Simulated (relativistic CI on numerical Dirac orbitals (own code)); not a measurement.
**One change at a time: Fl⁵³⁺**

Base calculation: Dirac-Coulomb-Breit CI, orbitals from a KLI potential per configuration, QED by a radiative potential, unscaled Slater integrals.

CI space (outside the closed core [Kr]): 4d10 4f14 5s, 4d10 4f14 5p, 4d10 4f14 5d, 4d10 4f13 5s2, 4d10 4f14 5f, 4d10 4f14 5g, 4d10 4f12 5s 5p2, 4d10 4f13 5s 5p, 4d10 4f13 5p2, 4d10 4f12 5s2 5p, 4d10 4f12 5s 5d2, 4d9 4f14 5s2, 4d10 4f13 5p 5d, 4d10 4f14 6s, 4d10 4f13 5s 5d, 4d10 4f12 5s2 5d. Levels of other configurations are missing.

Variants: (1) Breit term removed. Shifts of the energy above 4d10 4f14 5s 2S_1/2, in eV, for the lowest level and the first level of each name with at least 55 % of one term (blank where a level changes its place among those of its configuration and J or its character, or is not in the variant):

| Level | Base | Δ(1) |
| --- | --- | --- |
| 4d10 4f14 5s 2S_1/2 | 0.00 | 0.00 |
| 4d10 4f14 5p 2P°_1/2 | 118.59 | -2.14 |
| 4d10 4f13 5s2 2F°_7/2 | 414.97 | -2.59 |
| 4d10 4f14 5p 2P°_3/2 | 434.75 | +1.10 |
| 4d10 4f13 5s2 2F°_5/2 | 456.60 | -1.55 |
| 4d10 4f13 5s 5p 4G_5/2 | 562.30 | -3.64 |
| 4d10 4f14 5d 2D_3/2 | 612.29 | +1.63 |
| 4d10 4f14 5d 2D_5/2 | 665.21 | +2.34 |
| 4d10 4f13 5s 5p 4G_11/2 | 839.06 | -1.32 |
| 4d10 4f13 5s 5p 2D_3/2 | 841.36 | -1.53 |
| 4d10 4f13 5s 5p 4D_1/2 | 879.01 | -0.53 |
| 4d10 4f14 5f 2F°_5/2 | 879.87 | +2.92 |
| 4d10 4f13 5s 5p 4D_3/2 | 881.44 | -0.49 |
| 4d10 4f14 5f 2F°_7/2 | 894.98 | +3.31 |
| 4d10 4f13 5s 5p 2F_5/2 | 899.34 | -0.40 |
| 4d10 4f13 5p2 2H°_11/2 | 966.07 | -3.29 |
| 4d9 4f14 5s2 2D_5/2 | 966.16 | -0.23 |
| 4d10 4f13 5p2 2P°_3/2 | 966.20 | -3.59 |
| 4d10 4f13 5p2 2D°_5/2 | 967.66 | -3.57 |
| 4d10 4f13 5p2 2G°_9/2 | 970.39 | -3.40 |
| 4d10 4f12 5s2 5p 2P°_1/2 | 974.35 | -8.28 |
| 4d10 4f12 5s2 5p 2K°_13/2 | 1001.68 | -5.57 |

At this charge energies of transitions that change n are usually good to better than 1 %, and those within a shell (Δn = 0) to a few per cent.

Ionisation energy from the two ground configurations alone: base 2759.01 eV; Breit term removed 2762.83 eV.

LS names give the leading component of a level, which can be under half, so a name can repeat, a term be missing and a line seem to break the LS rules.

Run times: of two timed runs behind this, the shorter needed 2.4 s of wall time and the longer 2.5 s, on one thread (processor not recorded).
